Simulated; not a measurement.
`O[SiH](O)[NH][GeH3]` and `C=C[SiH](O)O` differ in one atom or group.

PBE0-D4/def2-TZVP geometries, multiplicity 1. Each molecule was computed in one conformer, which needn't be the lowest.

Scalar relativity is left out up to krypton.

```
                                          property  `O[SiH](O)[NH][GeH3]`
size of the dipole moment (ωB97M-V/def2-TZVPP) / D                   1.47
             HOMO energy (ωB97M-V/def2-TZVPP) / eV                  -9.87
               LUMO energy (B3LYP/def2-TZVPP) / eV                   0.17
                HOMO energy (PBE0/def2-TZVPP) / eV                  -7.54
                LUMO energy (PBE0/def2-TZVPP) / eV                   0.46
                 LUMO energy (PBE/def2-TZVPP) / eV                  -0.37
```

Task: Give the same properties after the change, and the shifts. (Estimate.)

Result: The calculation gave: 
```tsv
property	`C=C[SiH](O)O`	shift
size of the dipole moment (ωB97M-V/def2-TZVPP) / D	0.98	-0.49
HOMO energy (ωB97M-V/def2-TZVPP) / eV	-10.31	-0.44
LUMO energy (B3LYP/def2-TZVPP) / eV	-0.79	-0.96
HOMO energy (PBE0/def2-TZVPP) / eV	-8.04	-0.50
LUMO energy (PBE0/def2-TZVPP) / eV	-0.57	-1.03
LUMO energy (PBE/def2-TZVPP) / eV	-1.56	-1.19
```

With PBE0 the HOMO falls by 0.50 eV and the LUMO falls by 1.03 eV, so the gap narrows by about 0.53 eV. PBE moves the HOMO by -0.73 eV and ωB97M-V by -0.44 eV. Dipoles are sizes alone; their direction can turn.

B3LYP here is the variant with VWN-RPA as its local correlation; programs differ in this.

Positive LUMOs are unbound, so they and the gaps depend on the basis.

Wall-clock times of runs on species here (11 to 12 atoms): PBE0-D4/def2-TZVPP single point (2 runs), 2.5 to 2.6 s each on 2 to 4 threads, plus one NVIDIA H100 GPU for one of the runs; PBE0-D4/def2-TZVP vibrational analysis, 2.1 min on 4 threads. They ran on AMD EPYC 7R13 or Arm Neoverse V2. The hosts and some GPUs were shared with other jobs. The program was a development build.
